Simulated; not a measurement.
Neutral meitnerium, 109 electrons, occupied as [Rn] 5f14 6d5 7s2 7p2 (a chosen configuration; the ground configuration is not known). All-electron calculation, scalar-relativistic Kohn-Sham, r2SCAN, spin-polarised, spherical densities, finite nucleus; open shells are filled with parallel spins first (spin-orbit coupling, left out, can overturn this in heavy ions); meta-GGA in the generalised Kohn-Sham scheme; Fermi nuclear charge, rms radius 6.02 fm (estimated from 0.836 A^(1/3) + 0.57 fm). Program: a radial shooting solver on a logarithmic mesh with Libxc functionals.

Local quantities along the radius. ELF = 1/(1 + alpha^2) is the electron localisation function; alpha = (tau - tau_W)/tau_unif compares the Pauli kinetic energy density with that of the uniform gas (summed over spins); 4 pi r^2 rho is in e/bohr; r v_xc is r times the local exchange-correlation potential of spin up (hartree bohr, multiplicative part alone). tau is taken from the large components.

r (bohr)    ELF    alpha  4 pi r^2 rho    r v_xc
0.001427  0.999  0.02505         81.13   -0.2804
0.001981  0.999  0.03570         107.0   -0.3342
0.002728  0.997  0.05461         133.6   -0.3948
0.003787  0.991  0.09374         156.9   -0.4644
0.005215  0.969   0.1799         169.0   -0.5406
0.007239  0.863   0.3981         165.1   -0.6157
0.00997   0.563   0.8808         150.1   -0.5599
0.01373   0.338    1.398         143.6   -0.6014
0.01906   0.460    1.083         168.7   -0.7445
0.02625   0.712   0.6365         213.2   -0.9731
0.03644   0.716   0.6299         222.4    -1.076
0.05018   0.418    1.180         186.1    -1.015
0.0691    0.433    1.144         191.3    -1.180
0.09592   0.695   0.6619         224.8    -1.531
0.1321    0.457    1.091         172.9    -1.373
0.1834    0.454    1.098         158.5    -1.573
0.2525    0.705   0.6472         163.0    -1.884
0.3478    0.348    1.368         84.83    -1.421
0.4828    0.541   0.9210         69.44    -1.728
0.6648    0.597   0.8210         57.07    -1.746
0.9229    0.460    1.084         30.32    -1.547
1.271     0.525   0.9516         15.61    -1.503
1.764     0.441    1.125         6.827    -1.367
2.43      0.468    1.065         3.220    -1.201
3.346     0.539   0.9239         1.444    -1.067
4.645     0.473    1.056        0.4664   -0.8464
6.397     0.209    1.944       0.09283   -0.2499
8.88      0.018    7.300      0.007722   -0.2073
12.23     0.000    60.37     0.0002260  -0.06626

On this mesh the ELF has minima near r = 0.014, 0.059, 0.16, 0.41, 0.92, 2.1 bohr, which separate the shells, and maxima near 0.031 (0.75), 0.096 (0.70), 0.25 (0.70), 0.57 (0.65), 1.3 (0.52), 3.3 (0.54).

Self-consistent cycle (total energy in hartree, residual of the potential): 1: -43588.58600, 2e+01; 2: -43593.90875, 9e+00; 3: -43594.57714, 2e+00; 4: -43594.46889, 2e-01; 5: -43594.58619, 1e-02; 6: -43594.59662, 4e-03; 7: -43594.59636, 3e-03; 8: -43594.59651, 6e-05; 9: -43594.59653, 2e-05; 10: -43594.59652, 7e-06.

Cost: the calculation behind this needed 0.41 s of wall time on one thread (processor not recorded).
